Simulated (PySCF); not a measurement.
Predicted microwave data (PBE0-D3(BJ)/def2-SVP geometry optimisation, gas phase in PySCF 2.14.0) for one isomer of C4H8O2S:

| Quantity | Value |
| --- | --- |
| Rotational constants | A = 4007, B = 1084, C = 1041 MHz |
| Dipole components | \|μa\| = 0.52 D, \|μb\| = 0.44 D, \|μc\| = 1.71 D |
| Inertial defect | -106.81 u·Å² |
| κ | -0.97 |

Question: Which structure is it? (One computed conformer of each.)
A. `[CH2:1]=[CH:2][S:3](=[O:4])(=[O:5])[CH2:6][CH3:7]` with C1–C2–S3–O4 1°, C2–S3–C6–C7 -68° (ethyl vinyl sulfone)
B. `[O:1]=[C:2]([OH:3])[CH2:4][CH2:5][CH2:6][SH:7]` with O1–C2–O3–H 0°, O1–C2–C4–C5 1°, C2–C4–C5–C6 -69°, C4–C5–C6–S7 -59°, C5–C6–S7–H -64°
C. `[CH2:1]=[CH:2][CH2:3][S:4]([CH3:5])(=[O:6])=[O:7]` with C1–C2–C3–S4 -118°, C2–C3–S4–C5 66°
D. `[O:1]=[S:2]1(=[O:3])[CH2:4][CH2:5][CH2:6][CH2:7]1` with O1–S2–C4–C5 99°, S2–C4–C5–C6 38°, C4–C5–C6–C7 -50°, C5–C6–C7–S2 37° (sulfolane)

Answer: B. It is O=C(O)CCCS, a near-prolate asymmetric top, point group C1. The candidates at the same level (rigid rotor, commonest isotopes):

```json
{"SMILES": "O=S1(=O)CCCC1", "A (MHz)": "3717", "B (MHz)": "2021", "C (MHz)": "1886", "μa (D)": "5.09", "μb (D)": "0.00", "μc (D)": "0.00", "Δ (u·Å²)": "-118.01", "point group": "C2", "rotor": "asymmetric top"}
{"SMILES": "O=C(O)CCCS", "A (MHz)": "4007", "B (MHz)": "1084", "C (MHz)": "1041", "μa (D)": "0.52", "μb (D)": "0.44", "μc (D)": "1.71", "Δ (u·Å²)": "-106.81", "point group": "C1", "rotor": "near-prolate asymmetric top"}
{"SMILES": "C=CCS(C)(=O)=O", "A (MHz)": "3938", "B (MHz)": "1491", "C (MHz)": "1453", "μa (D)": "3.60", "μb (D)": "2.52", "μc (D)": "0.95", "Δ (u·Å²)": "-119.54", "point group": "C1", "rotor": "near-prolate asymmetric top"}
{"SMILES": "C=CS(=O)(=O)CC", "A (MHz)": "3152", "B (MHz)": "1859", "C (MHz)": "1612", "μa (D)": "0.63", "μb (D)": "4.27", "μc (D)": "1.25", "Δ (u·Å²)": "-118.67", "point group": "C1", "rotor": "asymmetric top"}
```

`O=S1(=O)CCCC1` has B 87 % too high; `C=CS(=O)(=O)CC` has B 72 % too high; `C=CCS(C)(=O)=O` has C 40 % too high. No structure here is proved a minimum.

Time and hardware: 4 timed runs behind this (PBE0-D3(BJ)/def2-SVP geometry optimisation; inputs of 15 atoms) took 72 s to 1.7 min of wall time each, on one thread of various Arm Neoverse and Intel Xeon processors (where recorded). Some hosts were shared, so the times are rough.
